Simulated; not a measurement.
Reactions of C2H6AlFO, SMILES `CC(F)[O][AlH2]`.

Calculated with an electronic-structure code (gas phase, PBE0-D4/def2-TZVP geometries, no zero-point term in ΔE). CCSD(T)/CBS adds triple-zeta CCSD(T) − MP2 to the extrapolated MP2 energy (def2 sets, frozen cores). This one scheme is used for every species, atoms too. For atomizations the MP2-based limit and the directly extrapolated one differ by several kJ/mol either way, and by 10 to 25 for some Ge, Se and Sn compounds, so smaller differences from it don't rank the levels. DFT in def2-TZVPP. B3LYP here is the variant with VWN-RPA as its local correlation; programs differ in this. Open shells (•) are unrestricted, without spin–orbit coupling. Spin–orbit coupling would lower the free atoms: a little for Al, C, F, O. def2 core potentials past Kr. Bonds to I are less sure, by a few kJ/mol each and by 10 to 20 or more in all where they break to atoms, as the def2 sets lack core-valence functions. Each species was taken in one conformer, which may not be the lowest.

```csv
reaction,PBE-D4 (eV),B3LYP-D4 (eV),CCSD(T)/CBS(def2) (eV)
`CC(F)[O][AlH2]` + `N=CO` → `N=C[O][AlH2]` + `CC(O)F`,0.21,0.20,0.18
`CC(F)[O][AlH2]` + `SS` → `CC(F)SS` + `[OH][AlH2]`,-0.18,-0.09,-0.15
`CC(F)[O][AlH2]` + H₂O → `CC(O)[O][AlH2]` + H–F,0.12,0.15,0.09
`CC(F)[O][AlH2]` → Al• + 2 C• + F• + 6 H• + O•,42.44,41.71,41.86
`CC(F)[O][AlH2]` + `CCNC` → `CC[N](C)[AlH2]` + `CC(O)F`,0.40,0.50,0.48
`CC(F)[O][AlH2]` → `CC[O][AlH][F]`,-2.10,-2.19,-2.28
`CC(F)[O][AlH2]` → `C[O][AlH2]` + `[CH]F`,4.68,4.50,4.54
`CC(F)[O][AlH2]` + HI → `CC(F)I` + `[OH][AlH2]`,0.02,0.09,0.01
`CC(F)[O][AlH2]` + `C/N=C(\C)NC` → `CC1=[N+](C)[AlH2-][N]1C` + `CC(O)F`,-0.59,-0.50,-0.55
`CC(F)[O][AlH2]` + `CCO` → `CC[O][AlH2]` + `CC(O)F`,-0.02,-0.01,0.00
```

Largest T1 diagnostic: 0.018, for Al•.

Wall-clock times of runs on species here (2 to 18 atoms): PBE-D4/def2-TZVPP single point (21 runs), 0.2 to 20 s each on 2 to 4 threads, plus one NVIDIA H100 GPU for one of the runs; PBE0-D4/def2-TZVP vibrational analysis (20 runs), 0.8 s to 3.9 min each on 2 to 4 threads. They ran on various AMD EPYC, Arm Neoverse and Intel Xeon processors (where recorded). Some hosts and some GPUs were shared, and the program was a development build.
